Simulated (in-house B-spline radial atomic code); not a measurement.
What moves the levels of the curium ion Cm⁺ ([Rn] 5f7 7s2)? Level of theory: Dirac-Hartree-Fock, average of the jj configuration, Fermi nucleus of rms radius 5.8285 fm; calculated with an all-electron radial atomic-structure program (B-spline basis).

Baseline run (computed): total energy -31324.4659 hartree, 1s1/2 at -4748.424 hartree, 7s1/2 at -12.078 eV with <r> = 3.652 bohr.

Changing the nucleus:

```json
{"nucleus": "Fermi nucleus of rms radius 5.8429 fm, A = 244", "ΔE (eV)": "2.55"}
{"nucleus": "Fermi nucleus of rms radius 5.8475 fm, A = 245", "ΔE (eV)": "3.37"}
{"nucleus": "Fermi nucleus of rms radius 5.8562 fm, A = 246", "ΔE (eV)": "4.91"}
{"nucleus": "Fermi nucleus of rms radius 5.8687 fm, A = 248", "ΔE (eV)": "7.13"}
```

A larger nucleus binds the electrons less, roughly as the density at the nucleus times the change of the nuclear <r²>. The reference is A = 242.

Time and hardware: 5 timed runs behind this took 2.3 to 2.4 s of wall time each (median 2.4 s), on one thread (processor not recorded).
